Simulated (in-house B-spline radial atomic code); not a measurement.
# Ionising the curium ion Cm³¹⁺ with different functionals

Computed with a radial B-spline atomic code at the basis-set limit: four-component Dirac-Coulomb Hamiltonian, Fermi nucleus of rms radius 5.81532 fm, spin-restricted, spherical fractional occupations for the functionals. The ionisation energy is the difference of two self-consistent energies, [Kr] 4d10 4f14 5s2 5p3 → [Kr] 4d10 4f14 5s2 5p2, without Breit or QED terms; ε is the level of the shell that loses the electron (mean over j). The electron is taken from both j subshells in proportion to 2j + 1, so the result is a j average, not the step between ground levels.

| method | rung | ΔSCF (eV) | -ε(5p) (eV) |
| --- | --- | --- | --- |
| LDA VWN5 | LDA | 1046.32 | 1027.87 |
| PW91 | GGA | 1045.61 | 1027.21 |
| BLYP | GGA | ? | ? |
| RPBE | GGA | ? | ? |

(1) What does RPBE give?

(2) What does BLYP give?

(3) How do they compare with the NIST value?

Results:

(1) ΔSCF 1044.80 eV, and -ε(5p) = 1026.48 eV.

(2) ΔSCF 1045.39 eV, and -ε(5p) = 1026.96 eV.

(3) NIST lists 1030 eV ± 50 (tabulated theory, ground level to ground level). Errors run from +14.80 to +16.32 eV; all lie within about twice that uncertainty, so the table can't rank the methods.

Run times: 4 timed runs behind this took 1.4 to 1.9 s of wall time each, on one thread (processor not recorded).
